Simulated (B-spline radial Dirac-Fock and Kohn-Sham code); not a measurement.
# X-ray scattering factor of Np⁺

System: the Np⁺ ion in the configuration 1s2 2s2 2p6 3s2 3p6 3d10 4s2 4p6 4d10 4f14 5s2 5p6 5d10 5f2 6s2 6p6 6d3 7s1 (not the ground configuration).

Level of theory: relativistic Hartree-Fock (Dirac-Fock) wave functions, averaged over the configuration; a B-spline atomic structure program. f₀ is the Fourier transform of the spherical electron density, S the Waller-Hartree incoherent function, and s = sin θ/λ. The electron scattering factor follows from the Mott-Bethe formula f_e = 0.023934 Å⁻¹·(Z − f₀)/s².

```tsv
s (Å⁻¹)	f₀	S	f_e (Å)
0	92.000	0.000	–
0.05	90.519	1.746	23.752
0.1	86.805	5.172	14.828
0.15	82.190	8.532	11.499
0.2	77.530	11.687	9.257
0.25	73.135	14.658	7.607
0.3	69.086	17.469	6.359
0.35	65.389	20.116	5.395
0.4	62.018	22.557	4.635
0.45	58.929	24.772	4.027
0.5	56.075	26.800	3.535
0.6	50.931	30.524	2.797
0.7	46.408	34.010	2.276
0.8	42.438	37.282	1.891
0.9	38.969	40.316	1.597
1	35.934	43.101	1.366
1.1	33.249	45.620	1.182
1.2	30.840	47.870	1.033
1.4	26.641	51.694	0.810
1.6	23.125	54.927	0.653
1.8	20.258	57.830	0.537
2	18.016	60.506	0.449
2.5	14.510	66.383	0.301
3	12.447	71.047	0.214
3.5	10.676	74.518	0.161
4	9.013	77.106	0.126
5	6.514	80.779	0.083
6	5.215	83.331	0.058
```

f₀ starts at the number of electrons, 92, and has fallen to half at s ≈ 0.71 Å⁻¹. The sum of ⟨r²⟩ over the electrons is 84.45 bohr². For an ion f_e diverges as s goes to zero, because of the net charge.

Values without a named source are computed, but for edge energies of neutral atoms, which are taken from tables.
